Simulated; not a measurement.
Several starts with the same atoms were relaxed. ZnH2, drawn as [ZnH2]. Multiplicity 1 throughout.

Atoms are numbered as in this geometry, which each start damages in one way:

```xyz
3

Zn     0.0001    -0.0006     0.0000
H      0.2611    -1.4740     0.0887
H     -0.2612     1.4747    -0.0888
```
Charge 0, spin multiplicity 1.

Method: frozen-core CCSD(T)/def2-TZVP, restricted.

```tsv
	start	first stationary point	final structure	point group	ΔE (kcal/mol)
A	every atom displaced at random, sigma 0.20 A	minimum	same bonds	D∞h	0.0
B	all coordinates scaled by 1.25	minimum	same bonds	D∞h	0.0
C	bond Zn1-H3 stretched by 0.9 A	minimum	same bonds	D∞h	0.0
D	every atom displaced at random, sigma 0.30 A	minimum	same bonds	D∞h	0.0
E	every atom displaced at random, sigma 0.10 A	minimum	same bonds	D∞h	0.0
F	bond Zn1-H2 stretched by 0.9 A	minimum	same bonds	D∞h	0.0
G	every atom displaced at random, sigma 0.40 A	minimum	same bonds	D∞h	0.0
H	all coordinates scaled by 0.88	minimum	same bonds	D∞h	0.0
```

ΔE is the electronic energy of the final structure above the lowest one found. Bonds are judged by distance (1.2 times the sum of covalent radii, 1.32 for bridging hydrogen, 1.5 where pieces are held stiffly; atoms across a flat four-ring of two O, N, S or halogen bridges, and doubly bridged s-block atoms, are not joined). These are local relaxations, not a global search.
Frozen core orbitals: 5, fewer than the noble-gas cores hold.
